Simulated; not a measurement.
Consider the redistribution: `NC[SiH2]S[SiH3]` + `CC[SiH2]F` → `C[SiH2]S[SiH3]` + `NCC[SiH2]F`.

Computed with an electronic-structure code on PBE0-D4/def2-TZVP structures; ΔE is electronic, products minus reactants. CBS: MP2 limit from def2 TZ/QZ plus the TZ coupled-cluster correction, frozen cores. This one scheme is used for every species. One conformer a species, not always the lowest.

`NC[SiH2]S[SiH3]`:

```xyz
14

N    -0.048   -1.192    2.099
C    -0.804   -1.099    0.851
Si    0.268   -0.939   -0.691
S     1.613    0.721   -0.464
Si    0.273    2.241   -1.138
H     0.529   -2.025    2.105
H     0.582   -0.402    2.184
H    -1.447   -1.981    0.755
H    -1.487   -0.246    0.913
H    -0.530   -0.756   -1.937
H     1.141   -2.137   -0.822
H     0.872    3.542   -0.754
H    -1.058    2.093   -0.492
H     0.096    2.180   -2.610
```

`CC[SiH2]F`:

Cartesian coordinates in Å:
```
C -0.494 -1.156 0.663
C -0.683 0.110 -0.170
Si 0.901 1.006 -0.551
F 1.613 1.436 0.823
H -0.037 -0.930 1.629
H -1.448 -1.652 0.857
H 0.154 -1.875 0.155
H -1.160 -0.125 -1.130
H -1.358 0.809 0.336
H 1.855 0.129 -1.279
H 0.656 2.247 -1.332
```

`C[SiH2]S[SiH3]`:

Cartesian coordinates in Å:
```
C -0.528 2.338 -0.232
Si -0.583 0.480 -0.130
S 1.408 -0.207 0.268
Si 1.010 -2.303 0.314
H 0.140 2.662 -1.033
H -0.172 2.766 0.708
H -1.526 2.734 -0.434
H -1.066 -0.117 -1.405
H -1.490 0.024 0.958
H 0.466 -2.771 -0.986
H 2.306 -2.969 0.587
H 0.036 -2.636 1.385
```

`NCC[SiH2]F`:

Z-matrix (Å, degrees):
```
C
C 1 1.521
N 1 1.455 2 110.5
H 1 1.095 2 109.4 3 -118.3
H 1 1.101 2 109.1 3 125.6
Si 2 1.858 1 114.8 3 174.7
H 2 1.097 1 110.2 3 -62.8
H 2 1.097 1 109.3 3 53.5
H 3 1.013 1 110.2 2 62.7
H 3 1.013 1 110.7 2 -179.3
F 6 1.606 2 109.8 1 62.2
H 6 1.486 2 111.3 1 -56.0
H 6 1.485 2 111.2 1 -179.1
```

| species | CCSD(T)/CBS(def2) energy (Eh) |
| --- | --- |
| `NC[SiH2]S[SiH3]` | -1074.14472 |
| `CC[SiH2]F` | -469.26003 |
| `C[SiH2]S[SiH3]` | -1018.85612 |
| `NCC[SiH2]F` | -524.55755 |

Work out ΔE.

ΔE = (-1018.85612) + (-524.55755) − (-1074.14472) − (-469.26003) = -0.00892 Eh = -0.24 eV.

Largest T1 diagnostic among the species: 0.011.

From PBE to PBE0 (25 % exact exchange), in def2-TZVPP and without D4, ΔE moves by −0.03 eV. In def2-TZVPP, CCSD(T) changes the Hartree–Fock value by +0.07 eV (the triples alone add +0.01 eV) and MP2 changes it by +0.06 eV.

Wall times of runs on species here (11 to 14 atoms): PBE0-D4/def2-TZVPP single point (4 runs), 1.2 to 3 s each on 2 to 4 threads, plus one NVIDIA H100 GPU for one of the runs; CCSD(T)/def2-TZVPP single point (4 runs), 7 s to 3.7 min each on 2 to 4 threads, plus one NVIDIA H100 GPU for 2 of the runs; PBE0-D4/def2-TZVP relaxation (4 runs), 8.5 to 42 s each on 2 to 4 threads, plus one NVIDIA H100 GPU for 2 of the runs; PBE0-D4/def2-TZVP vibrational analysis (3 runs), 55 s to 2.9 min each on 2 to 4 threads, plus one NVIDIA H100 GPU for one of the runs. They ran on various AMD EPYC and Arm Neoverse processors. The hosts and some GPUs were shared, and the program was a development build.
